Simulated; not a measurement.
The numbers below are computed, except where a source is named.
Species: Bk52+. Configuration: [Kr] 4d9 (the NIST ground configuration).

Code: a radial shooting solver on a logarithmic mesh with Libxc functionals. Model: non-relativistic Kohn-Sham, TPSS, spin-polarised, spherical densities, point nucleus; open shells are filled with parallel spins first (spin-orbit coupling, left out, can overturn this in heavy ions); meta-GGA in the generalised Kohn-Sham scheme; relativity is left out, which matters for an element this heavy.

Energy parts (eV):
part                       energy
total                  -740168.52
kinetic                 740094.70
electron-nucleus      -1628180.51
Hartree                 157873.20
exchange-correlation     -9955.91

Orbitals (lengths in bohr, moments of r in powers of bohr):
orbital,occ.,eigenvalue (eV),<r^2>
1s down,1,-114775.3,0.0003242
1s up,1,-114775.3,0.0003242
2s up,1,-22256.17,0.004957
2s down,1,-22254.47,0.004957
2p up,3,-21646.56,0.003636
2p down,3,-21645.30,0.003636
3s up,1,-7562.165,0.02891
3s down,1,-7561.568,0.02890
3p up,3,-7271.497,0.02627
3p down,3,-7270.827,0.02626
3d up,5,-6735.878,0.01974
3d down,5,-6734.585,0.01974
4s up,1,-3515.676,0.1108
4s down,1,-3512.555,0.1109
4p up,3,-3379.455,0.1084
4p down,3,-3376.245,0.1085
4d up,5,-3134.664,0.1008
4d down,4,-3131.287,0.1009
5s up,0,-2021.298,0.3185
5s down,0,-2020.094,0.3188
5p up,0,-1954.202,0.3205
5p down,0,-1952.987,0.3208

The highest occupied level is 4d down at -3131.3 eV. For comparison, the ionisation energy in NIST's Atomic Spectra Database is 3154 eV (theoretical). In exact Kohn-Sham theory the highest level is minus the ionisation energy, but local and semilocal functionals leave it too shallow, through self-interaction and a potential that decays too fast; potentials with the right tail come closer. Summed over all electrons, <r^2> = 2.225 bohr^2, which gives a Langevin (diamagnetic) susceptibility term of -1.76 x 10^-6 cm^3/mol.

The calculation behind this took 0.18 s of wall time on one thread (processor not recorded).
